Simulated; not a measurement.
Values are calculated unless marked as measured or tabulated.
All-electron atom: the americium ion Am3+ in [Hg] 5f6 6p5.75 6f0.25 (fractional occupations, a model configuration). Code: a radial shooting solver on a logarithmic mesh with Libxc functionals. Model: Dirac Kohn-Sham, LDA (Slater exchange, Perdew-Wang correlation), spin-unpolarised, spherical densities, finite nucleus; open shells are shared between the two j in proportion to 2j + 1; Fermi nuclear charge, rms radius 5.9048 fm. Some entries of the table are withheld. Estimate them.

| orbital | occ. | eigenvalue (hartree) | <r^2> (bohr^2) | <r> (bohr) |
|---|---|---|---|---|
| 1s1/2 | 2 | -4594.282 | 0.0002394 | 0.01303 |
| 2s1/2 | 2 | -869.6198 | (1) | 0.05383 |
| 2p1/2 | 2 | -840.8348 | 0.002393 | 0.04334 |
| 2p3/2 | 4 | -675.8519 | 0.003554 | 0.05399 |
| 3s1/2 | 2 | -222.5747 | 0.02270 | 0.1403 |
| 3p1/2 | 2 | -209.1765 | 0.02029 | 0.1315 |
| 3p3/2 | 4 | -170.8484 | 0.02637 | 0.1506 |
| 3d3/2 | 4 | -149.3673 | 0.01970 | 0.1295 |
| 3d5/2 | 6 | -141.7249 | 0.02131 | 0.1351 |
| 4s1/2 | 2 | -58.51761 | 0.1046 | 0.3041 |
| 4p1/2 | 2 | -52.37044 | 0.1037 | 0.3016 |
| 4p3/2 | 4 | -42.20579 | 0.1306 | 0.3390 |
| 4d3/2 | 4 | -32.35364 | 0.1288 | 0.3343 |
| 4d5/2 | 6 | -30.50306 | 0.1372 | 0.3453 |
| 4f5/2 | 6 | -17.52169 | 0.1282 | 0.3314 |
| 4f7/2 | 8 | -17.02597 | 0.1322 | 0.3367 |
| 5s1/2 | 2 | -14.00348 | 0.4391 | 0.6265 |
| 5p1/2 | 2 | -11.54185 | 0.4727 | 0.6486 |
| 5p3/2 | 4 | -9.02281 | 0.5960 | 0.7285 |
| 5d3/2 | 4 | -5.39459 | 0.7402 | 0.8073 |
| 5d5/2 | 6 | -5.01855 | 0.7923 | 0.8352 |
| 6s1/2 | 2 | -2.91321 | 2.091 | 1.369 |
| 6p1/2 | 1.91667 | -2.17821 | 2.571 | 1.514 |
| 6p3/2 | 3.83333 | -1.75167 | 3.379 | 1.737 |
| 5f5/2 | 2.57143 | (2) | 1.802 | 1.222 |
| 5f7/2 | 3.42857 | (3) | 1.899 | 1.254 |
| 6f5/2 | 0.107143 | -0.37056 | 26.95 | 4.901 |
| 6f7/2 | 0.142857 | -0.36814 | 27.47 | 4.949 |

Answer. 
(1) 2s1/2 <r^2> (bohr^2): 0.003506
(2) 5f5/2 eigenvalue (hartree): -1.17764
(3) 5f7/2 eigenvalue (hartree): -1.13008

Run time: the calculation behind this took 0.29 s of wall time on one thread (processor not recorded).
